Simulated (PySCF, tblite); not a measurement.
Isomers of C6H12NO (doublet state), one GFN2-xTB conformer each. Single-point energies are computed at B3LYP/pcH-1 (PySCF, gas phase, no added dispersion term), electronic only. GFN2-xTB treats the open shell by occupation alone, and not every SCF solution was tested for stability.

**Question.** Rank them by B3LYP/pcH-1 energy, lowest first (kJ/mol).
A. `[CH3:1][CH:2][C:3](=[O:4])[N:5]([CH3:6])[CH2:7][CH3:8]` (doublet state) with C1–C2–C3–O4 2°, C2–C3–N5–C6 0°, C3–N5–C7–C8 103°
B. `[CH3:1][C:2]([CH3:3])[CH2:4][CH2:5][NH:6][CH:7]=[O:8]` (doublet state) with C1–C2–C4–C5 78°, C2–C4–C5–N6 63°, C4–C5–N6–C7 107°, C5–N6–C7–O8 5°
C. `[CH3:1][CH:2][C:3]([CH3:4])([CH3:5])[NH:6][CH:7]=[O:8]` (doublet state) with C1–C2–C3–C4 -140°, C2–C3–N6–C7 -62°, C3–N6–C7–O8 -3°
D. `[CH3:1][O:2][C@H:3]1[CH2:4][CH2:5][CH2:6][CH:7][NH:8]1` (doublet state) with C1–O2–C3–C4 80°, O2–C3–C4–C5 65°, C3–C4–C5–C6 62°, C4–C5–C6–C7 -53°, C5–C6–C7–N8 42°
E. `[CH2:1][C@@H:2]([CH3:3])[C:4](=[O:5])[N:6]([CH3:7])[CH3:8]` (doublet state) with H–C1–C2–C3 161° and -34°, C1–C2–C4–O5 -93°, C2–C4–N6–C7 7°

**Answer.** A (0.0), B (6.9), C (20.2), E (51.3), D (79.9).

As drawn, the highest has an N–H bond, which the lowest lacks. Neighbours under 21 kJ/mol apart (C[CH]C(=O)N(C)CC and C[C](C)CCNC=O; C[C](C)CCNC=O and C[CH]C(C)(C)NC=O) can change places with a better method, another conformer or zero-point energy. GFN2-xTB itself gives, in the same order: 0.0, 41.6, 50.0, 53.1, 39.5. Both levels put the same isomer lowest; measured from each level's own lowest isomer, the values differ by up to 40.4 kJ/mol (CO[C@H]1CCC[CH]N1: 39.5 against 79.9).

**Question.** What happens when harmonic zero-point energies from GFN2-xTB frequencies are added?

**Answer.** 
```tsv
SMILES	ZPE (kJ/mol)	electronic (kJ/mol)	with ZPE (kJ/mol)
C[CH]C(=O)N(C)CC	444.2	0.0	0.0
C[C](C)CCNC=O	443.6	6.9	6.2
C[CH]C(C)(C)NC=O	442.5	20.2	18.5
[CH2][C@@H](C)C(=O)N(C)C	441.7	51.3	48.8
CO[C@H]1CCC[CH]N1	452.9	79.9	88.5
```

The zero-point energies span 11.2 kJ/mol. The order is unchanged.

Wall times with 20 atoms in the input: PySCF (5 runs), 59 s to 2.2 min each. They ran on one thread of Arm Neoverse V1 or Intel Xeon 6975P-C. The times give a sense of scale. The hosts were shared, so the times are rough.
